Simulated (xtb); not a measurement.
xtb input (GFN2-xTB):

```bash
xtb mol.xyz --gfn 2 --sp --chrg 1 --uhf 1
```
mol.xyz:
```
2

Cs    -0.00000000    -0.00000000    -0.52534792
F      0.00000000     0.00000000     3.21045949
```

End of the output:

```
         :::::::::::::::::::::::::::::::::::::::::::::::::::::
         ::                     SUMMARY                     ::
         :::::::::::::::::::::::::::::::::::::::::::::::::::::
         :: total energy              -4.431523466677 Eh    ::
         :: gradient norm              0.000638571682 Eh/a0 ::
         :: HOMO-LUMO gap              3.958935157907 eV    ::
         ::.................................................::
         :: SCC energy                -4.431523480096 Eh    ::
         :: -> isotropic ES            0.184158884888 Eh    ::
         :: -> anisotropic ES         -0.000843173089 Eh    ::
         :: -> anisotropic XC          0.000064660026 Eh    ::
         :: -> dispersion             -0.000538966947 Eh    ::
         :: repulsion energy           0.000000013419 Eh    ::
         :: add. restraining           0.000000000000 Eh    ::
         :: total charge               1.000000000001 e     ::
         :::::::::::::::::::::::::::::::::::::::::::::::::::::

           -------------------------------------------------
          |                Property Printout                |
           -------------------------------------------------

    * Orbital Energies and Occupations

         #    Occupation            Energy/Eh            Energy/eV
      -------------------------------------------------------------
         1        2.0000           -1.0220052             -27.8102
         2        1.9876           -0.7403423             -20.1457
         3        1.5062           -0.7362092             -20.0333
         4        1.5062           -0.7362092             -20.0333 (HOMO)
         5                         -0.5907210             -16.0743 (LUMO)
         6                         -0.3101035              -8.4383
         7                         -0.3101035              -8.4383
         8                         -0.2511381              -6.8338
      -------------------------------------------------------------
                  HL-Gap            0.1454882 Eh            3.9589 eV
             Fermi-level           -0.6998254 Eh          -19.0432 eV

     #   Z          covCN         q      C6AA      α(0)
Note: The following floating-point exceptions are signalling: IEEE_UNDERFLOW_FLAG IEEE_DENORMAL
normal termination of xtb
     1  55 Cs       0.228     0.932  8923.244   480.964
     2   9 F        0.228     0.068     9.121     3.523

 Mol. C6AA /au·bohr⁶  :       9218.292165
 Mol. C8AA /au·bohr⁸  :    3274869.862075
 Mol. α(0) /au        :        484.486668

Wiberg/Mayer (AO) data.
largest (>0.10) Wiberg bond orders for each atom

 ---------------------------------------------------------------------------
     #   Z sym  total        # sym  WBO       # sym  WBO       # sym  WBO
 ---------------------------------------------------------------------------
     1  55 Cs   0.133 --     2 F    0.133
     2   9 F    0.133 --     1 Cs   0.133
 ---------------------------------------------------------------------------

molecular dipole:
                 x           y           z       tot (Debye)
 q only:        0.000       0.000      -0.510
   full:       -0.000       0.000      -0.816       2.074
molecular quadrupole (traceless):
                xx          xy          yy          xz          yz          zz
 q only:       -1.718       0.000      -1.718       0.000       0.000       3.436
  q+dip:       -1.936       0.000      -1.936       0.000      -0.000       3.871
   full:       -0.877       0.000      -0.877       0.000      -0.000       1.753

           -------------------------------------------------
          | TOTAL ENERGY               -4.431523466677 Eh   |
          | GRADIENT NORM               0.000638571682 Eh/α |
          | HOMO-LUMO GAP               3.958935157907 eV   |
           -------------------------------------------------

------------------------------------------------------------------------
------------------------------------------------------------------------
 total:
 SCF:
```
